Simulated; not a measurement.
Species: Cm69+. Configuration: [Ar] 3d9.

Calculated with a radial shooting solver on a logarithmic mesh with Libxc functionals: scalar-relativistic Kohn-Sham, BLYP, spin-polarised, spherical densities, finite nucleus; open shells are filled with parallel spins first (spin-orbit coupling, left out, can overturn this in heavy ions); Fermi nuclear charge, rms radius 5.8153 fm.

Energy parts (eV):
part                       energy
total                  -723907.71
kinetic                 886932.31
electron-nucleus      -1700834.98
Hartree                  98906.15
exchange-correlation     -8911.19

Orbitals (lengths in bohr, moments of r in powers of bohr; <r^-3> diverges for s and p1/2; r(max) is where P^2 peaks; r(90%) holds 90 % of the orbital's charge):
| orbital | occ. | eigenvalue (eV) | r(90%) | <r^-3> | r(max) |
|---|---|---|---|---|---|
| 1s up | 1 | -133509.5 | 0.0238 | - | 0.007510 |
| 1s down | 1 | -133509.4 | 0.0238 | - | 0.007510 |
| 2s up | 1 | -29161.78 | 0.0838 | - | 0.04512 |
| 2s down | 1 | -29156.52 | 0.0838 | - | 0.04512 |
| 2p up | 3 | -24725.07 | 0.0826 | 57470 | 0.03900 |
| 2p down | 3 | -24720.45 | 0.0826 | 57490 | 0.03899 |
| 3s up | 1 | -10656.57 | 0.198 | - | 0.1266 |
| 3s down | 1 | -10649.77 | 0.199 | - | 0.1266 |
| 3p up | 3 | -9414.757 | 0.208 | 15100 | 0.1297 |
| 3p down | 3 | -9408.243 | 0.208 | 15090 | 0.1297 |
| 3d up | 5 | -8472.363 | 0.193 | 1630 | 0.1054 |
| 3d down | 4 | -8464.337 | 0.193 | 1629 | 0.1054 |

The highest occupied level is 3d down at -8464.3 eV. The electron density at the nucleus is 9.572e+06 e/bohr^3 (large components only). For comparison, the ionisation energy in NIST's Atomic Spectra Database is 8440 eV (theoretical). In exact Kohn-Sham theory the highest level is minus the ionisation energy, but local and semilocal functionals leave it too shallow, through self-interaction and a potential that decays too fast; potentials with the right tail come closer. The density falls to 0.001 e/bohr^3 at r = 0.48 bohr. Summed over all electrons, <r^2> = 0.3685 bohr^2, which gives a Langevin (diamagnetic) susceptibility term of -0.292 x 10^-6 cm^3/mol. Spin moment in Bohr magnetons: 1.

Timing: the calculation behind this needed 0.15 s of wall time on one thread (processor not recorded).
